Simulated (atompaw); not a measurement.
Zr: PAW (atompaw) pseudisation with PBE, scalar-relativistic reference atom.

```json
{"Element": "Zr (Z = 40)", "Generator": "atompaw 4.2.0.5", "Type": "PAW", "Functional": "PBE", "Relativity": "scalar-relativistic", "Frozen core": "[Ar] 3d10 4s2", "Valence charge": "10", "Reference configuration": "4p6 4d2 5s1.5 5p0 (charge +0.5)", "Partial waves": "5s (bound): rc 3.00 bohr; 5s channel at 0.75 Ry: rc 3.00 bohr; 4p (bound): rc 2.30 bohr; 5p (bound, empty): rc 3.00 bohr; 4d (bound): rc 2.15 bohr; 4d channel at 0.2 Ry: rc 2.15 bohr", "Local potential": "bessel scheme, radius 2.75 bohr", "Core correction": "smooth core density matched at 2.10 bohr", "Augmentation charge": "besselshape compensation charge, radius 2.95 bohr; PAW radius 3.00 bohr; waves and projectors: custom polynom2 7 10 vanderbiltortho"}
```

Calculated quality:

- Cutoffs needed: 21 Ry and 25 Ry (the cutoffs (Ry, on a coarse ladder) from which the occupation-weighted sum of valence levels, in a spherical-Bessel basis at the reference potential, stays within 10 and 1 mRy of its value at 400 Ry)
- Ghost test: no extra level below or beside the all-electron valence levels (s, p, d, f tested) (spherical-Bessel basis up to 400 Ry, 20 bohr box)
- Lowest eigenvalue of the overlap operator: 0.55 (s channel)
- Overlap eigenvalues printed by atompaw (projector basis): 0.0759, 0.265, 1.22, 55.3, 56.2, 155
- Share of each valence orbital outside the PAW sphere: 5s 65 %, 4p 1 %, 5p 85 %, 4d 19 %

Generation and tests took about 2.9 s on one core of a shared server CPU.
